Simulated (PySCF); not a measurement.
Several molecules and their computed UV-vis stick spectra, shuffled. Level of theory: TDDFT CAM-B3LYP/def2-SVPD, vertical, gas phase, core orbitals frozen in the response (PySCF). Geometries: GFN2-xTB; one conformer of each isolated species. Triplets are in the Tamm–Dancoff approximation.

A. `[SiH3]P(P)P`
B. `[SiH3]OC1=CC=C(Cl)[SiH2]1`
C. `C=C(C)CC(Cl)(Cl)Cl`
D. `CC(=O)c1ccsc1`
E. `p1c(ccpc1)C`

Lowest singlet levels (six at most, fewer where fewer were computed) with oscillator strengths:

1. 4.07 eV (f 0.000); 5.20 eV (f 0.053); 5.50 eV (f 0.157); 6.40 eV (f 0.324); 6.46 eV (f 0.003); 6.56 eV (f 0.000); T1 3.48 eV
2. 6.35 eV (f 0.033); 6.59 eV (f 0.031); 6.78 eV (f 0.024); 6.88 eV (f 0.086); 7.00 eV (f 0.042); 7.07 eV (f 0.010); T1 4.26 eV
3. 4.22 eV (f 0.018); 4.40 eV (f 0.018); 4.49 eV (f 0.001); 4.65 eV (f 0.100); 5.22 eV (f 0.000); 5.37 eV (f 0.007); T1 2.83 eV
4. 3.71 eV (f 0.123); 4.93 eV (f 0.000); 5.38 eV (f 0.000); 5.60 eV (f 0.004); 5.87 eV (f 0.001); 6.28 eV (f 0.004); T1 2.19 eV
5. 5.00 eV (f 0.017); 5.14 eV (f 0.065); 5.32 eV (f 0.003); 5.59 eV (f 0.075); 5.87 eV (f 0.033); 6.26 eV (f 0.044); T1 4.30 eV

Question: Which spectrum belongs to which structure?

Answer: 1 = D, 2 = C, 3 = E, 4 = B, 5 = A.
- A: S1 at 5.00 eV, HOMO→LUMO (96%); Löwdin shares by element: HOMO phosphorus 86%, silicon 6%; LUMO phosphorus 53%, silicon 15% (atoms not listed hold the other 32%); HOMO -7.49 and LUMO 0.57 eV.
- B: S1 at 3.71 eV, HOMO→LUMO (98%); Löwdin shares by element: HOMO carbon 54% or more, chlorine 14% (atoms not listed hold the other 31%); LUMO carbon 68% (atoms not listed hold the other 32%); HOMO -7.29 and LUMO -0.53 eV; point group Cs, 2 of its 6 listed states under f = 0.0005.
- C: S1 at 6.35 eV, HOMO→LUMO (60%), HOMO-1→LUMO (23%); Löwdin shares by element: HOMO carbon 74% or more, chlorine 5% or more (atoms not listed hold the other 21%); LUMO chlorine 62%, carbon 18% or more (atoms not listed hold the other 20%); HOMO -8.90 and LUMO 0.21 eV.
- D: S1 at 4.07 eV, HOMO-1→LUMO (85%), HOMO-1→LUMO+1 (11%); Löwdin shares by element: HOMO carbon 80% or more (atoms not listed hold the other 20%); LUMO carbon 41% or more, oxygen 16%, sulfur 15% (atoms not listed hold the other 28%); HOMO -8.55 and LUMO -0.49 eV; point group Cs, 2 of its 6 listed states under f = 0.0005.
- E: S1 at 4.22 eV, HOMO→LUMO+1 (61%), HOMO-2→LUMO (28%); Löwdin shares by element: HOMO carbon 39% or more, phosphorus 37% (atoms not listed hold the other 25%); LUMO phosphorus 41%, carbon 36% or more (atoms not listed hold the other 23%); HOMO -8.09 and LUMO -0.87 eV; point group Cs, 1 of its 6 listed states under f = 0.0005.

Cost: 5 timed runs behind this (TDDFT CAM-B3LYP/def2-SVPD; inputs of 11 to 15 atoms) took 13 s to 1.8 min of wall time each (median 51 s), on one thread of Arm Neoverse V1 or Arm Neoverse V2 (where recorded). Some hosts were shared with other jobs, which can slow a run.
